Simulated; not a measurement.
Results of a calculation; reference values are marked as such.
Question: These are the eigenvalues of the occupied orbitals of an atom or ion with whole-number occupations (eV). Level of theory: Dirac Kohn-Sham, OLYP, spin-unpolarised, spherical densities, finite nucleus; Fermi nuclear charge, rms radius of each element as measured or else 0.836 A^(1/3) + 0.57 fm (a radial shooting solver on a logarithmic mesh with Libxc functionals).

| orbital | eigenvalue |
|---|---|
| 1s1/2 | -145764.9 |
| 2s1/2 | -28263.18 |
| 2p1/2 | -27390.51 |
| 2p3/2 | -21234.02 |
| 3s1/2 | -7350.731 |
| 3p1/2 | -6940.881 |
| 3p3/2 | -5487.683 |
| 3d3/2 | -4843.129 |
| 3d5/2 | -4565.798 |
| 4s1/2 | -1978.900 |
| 4p1/2 | -1786.714 |
| 4p3/2 | -1390.102 |
| 4d3/2 | -1086.937 |
| 4d5/2 | -1016.850 |
| 4f5/2 | -616.9116 |
| 4f7/2 | -597.3012 |
| 5s1/2 | -466.3605 |
| 5p1/2 | -386.1721 |
| 5p3/2 | -282.4041 |
| 5d3/2 | -165.1025 |
| 5d5/2 | -149.8102 |
| 6s1/2 | -76.4307 |
| 6p1/2 | -52.4996 |
| 6p3/2 | -36.7061 |
| 5f5/2 | -21.4609 |
| 5f7/2 | -19.2918 |

Which element is it, and in what charge state? The configuration may be excited. Open shells, if any, fill j = l - 1/2 first.

Answer: Z = 101, mendelevium, charge +2: Md2+ in [Rn] 5f13. The list shows which subshells hold electrons but not how many an open one holds; the 1s level, -5356.8 hartree, gives Z - s = 103.5 by -(Z - s)^2/2, which with screening and relativity narrows Z to a few neighbours, and the depths of the outer levels then fix element, charge and occupations together.

Time and hardware: the calculation behind this took 0.28 s on one thread of Arm Neoverse N1. The host was shared with other jobs, which can slow a run.
